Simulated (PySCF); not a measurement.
Parent: `[C:1]1=[CH:2][CH2:3][CH2:4][CH2:5][CH2:6][CH2:7][CH:8]=1` with C1–C2–C3–C4 -13°, C2–C3–C4–C5 -61°, C3–C4–C5–C6 113°, C4–C5–C6–C7 -79°, C8H12.

Computed with PBE0-D3(BJ)/def2-SVP geometry optimisation, gas phase (PySCF 2.14.0). One conformer each, not checked by frequencies here.

```json
{"coordinate of the parent": "C1=C2", "value": "1.311 Å"}
{"coordinate of the parent": "C2–C3", "value": "1.511 Å"}
{"coordinate of the parent": "C3–C4", "value": "1.529 Å"}
{"coordinate of the parent": "C4–C5", "value": "1.547 Å"}
{"coordinate of the parent": "C5–C6", "value": "1.538 Å"}
{"coordinate of the parent": "C6–C7", "value": "1.536 Å"}
{"coordinate of the parent": "C7–C8", "value": "1.510 Å"}
{"coordinate of the parent": "C1=C8", "value": "1.311 Å"}
{"coordinate of the parent": "C2–C1–C8", "value": "161.4°"}
{"coordinate of the parent": "C1–C2–C3", "value": "118.8°"}
{"coordinate of the parent": "C2–C3–C4", "value": "113.8°"}
{"coordinate of the parent": "C3–C4–C5", "value": "115.6°"}
{"coordinate of the parent": "C4–C5–C6", "value": "118.2°"}
{"coordinate of the parent": "C5–C6–C7", "value": "116.6°"}
{"coordinate of the parent": "C6–C7–C8", "value": "110.8°"}
{"coordinate of the parent": "C1–C8–C7", "value": "118.9°"}
```

**Question.** How does the shared frame change in `[Cl:1][C:2]1=[C:3]=[CH:4][CH2:5][CH2:6][CH2:7][CH2:8][CH2:9]1` with C3–C4–C5–C6 -10°, C4–C5–C6–C7 -64°, C5–C6–C7–C8 113°, C6–C7–C8–C9 -78°, C8H11Cl? Atoms pair as C1 = C3, C2 = C4, C3 = C5, C4 = C6, C5 = C7, C6 = C8, C7 = C9, C8 = C2 (parent first).

**Answer.** 
| parent | relative | value in the relative | change |
| --- | --- | --- | --- |
| C1=C2 | C3=C4 | 1.311 Å | 0.000 |
| C2–C3 | C4–C5 | 1.509 Å | -0.002 |
| C3–C4 | C5–C6 | 1.528 Å | -0.001 |
| C4–C5 | C6–C7 | 1.547 Å | 0.000 |
| C5–C6 | C7–C8 | 1.536 Å | -0.002 |
| C6–C7 | C8–C9 | 1.534 Å | -0.002 |
| C7–C8 | C9–C2 | 1.502 Å | -0.008 |
| C1=C8 | C3=C2 | 1.310 Å | -0.001 |
| C2–C1–C8 | C4–C3–C2 | 158.1° | -3.3 |
| C1–C2–C3 | C3–C4–C5 | 118.7° | -0.1 |
| C2–C3–C4 | C4–C5–C6 | 114.2° | +0.4 |
| C3–C4–C5 | C5–C6–C7 | 115.7° | +0.1 |
| C4–C5–C6 | C6–C7–C8 | 117.8° | -0.4 |
| C5–C6–C7 | C7–C8–C9 | 115.8° | -0.8 |
| C6–C7–C8 | C8–C9–C2 | 109.9° | -0.9 |
| C1–C8–C7 | C3–C2–C9 | 121.2° | +2.3 |

Of the parent's bonds, C7–C8 changes most (-0.008 Å). Bonds of the relative outside the shared frame: Cl1–C2 1.747 Å. Point group C1 → C1.

**Question.** How does the shared frame change in `[CH3:1][Se:2][C:3]1=[C:4]=[CH:5][CH2:6][CH2:7][CH2:8][CH2:9][CH2:10]1` with C1–Se2–C3–C4 -3°, C4–C5–C6–C7 11°, C5–C6–C7–C8 62°, C6–C7–C8–C9 -115°, C7–C8–C9–C10 79°, C9H14Se? Atoms pair as C1 = C4, C2 = C5, C3 = C6, C4 = C7, C5 = C8, C6 = C9, C7 = C10, C8 = C3 (parent first).

**Answer.** 
```
  parent   relative  value in the relative  change
   C1=C2      C4=C5                1.314 Å  +0.003
   C2–C3      C5–C6                1.510 Å  -0.001
   C3–C4      C6–C7                1.528 Å  -0.001
   C4–C5      C7–C8                1.547 Å   0.000
   C5–C6      C8–C9                1.536 Å  -0.002
   C6–C7     C9–C10                1.534 Å  -0.002
   C7–C8     C10–C3                1.509 Å  -0.001
   C1=C8      C4=C3                1.313 Å  +0.002
C2–C1–C8   C5–C4–C3                 158.6°    -2.8
C1–C2–C3   C4–C5–C6                 119.3°    +0.5
C2–C3–C4   C5–C6–C7                 113.8°     0.0
C3–C4–C5   C6–C7–C8                 115.4°    -0.2
C4–C5–C6   C7–C8–C9                 117.6°    -0.6
C5–C6–C7  C8–C9–C10                 116.2°    -0.4
C6–C7–C8  C9–C10–C3                 110.5°    -0.3
C1–C8–C7  C4–C3–C10                 119.9°    +1.0
```

No shared bond changes by more than 0.004 Å. Bonds of the relative outside the shared frame: C1–Se2 1.934, Se2–C3 1.904 Å. Point group C1 → C1.

**Question.** How does the shared frame change in `[SiH3:1][C:2]1=[C:3]=[CH:4][CH2:5][CH2:6][CH2:7][CH2:8][CH2:9]1` with C3–C4–C5–C6 -12°, C4–C5–C6–C7 -60°, C5–C6–C7–C8 113°, C6–C7–C8–C9 -80°, C8H14Si? Atoms pair as C1 = C3, C2 = C4, C3 = C5, C4 = C6, C5 = C7, C6 = C8, C7 = C9, C8 = C2 (parent first).

**Answer.** 
| parent | relative | value in the relative | change |
| --- | --- | --- | --- |
| C1=C2 | C3=C4 | 1.311 Å | 0.000 |
| C2–C3 | C4–C5 | 1.512 Å | +0.001 |
| C3–C4 | C5–C6 | 1.530 Å | +0.001 |
| C4–C5 | C6–C7 | 1.547 Å | 0.000 |
| C5–C6 | C7–C8 | 1.537 Å | -0.001 |
| C6–C7 | C8–C9 | 1.535 Å | -0.001 |
| C7–C8 | C9–C2 | 1.520 Å | +0.010 |
| C1=C8 | C3=C2 | 1.313 Å | +0.002 |
| C2–C1–C8 | C4–C3–C2 | 163.1° | +1.7 |
| C1–C2–C3 | C3–C4–C5 | 118.2° | -0.6 |
| C2–C3–C4 | C4–C5–C6 | 113.6° | -0.2 |
| C3–C4–C5 | C5–C6–C7 | 115.5° | -0.1 |
| C4–C5–C6 | C6–C7–C8 | 118.0° | -0.2 |
| C5–C6–C7 | C7–C8–C9 | 116.7° | +0.1 |
| C6–C7–C8 | C8–C9–C2 | 110.5° | -0.3 |
| C1–C8–C7 | C3–C2–C9 | 117.3° | -1.6 |

Of the parent's bonds, C7–C8 changes most (+0.010 Å). Bonds of the relative outside the shared frame: Si1–C2 1.872 Å. Point group C1 → C1.

Timing: 4 timed runs behind this (PBE0-D3(BJ)/def2-SVP geometry optimisation; inputs of 20 to 24 atoms) took 1.8 to 5.5 min of wall time each, on one thread of various Arm Neoverse and Intel Xeon processors. The hosts were shared with other jobs.
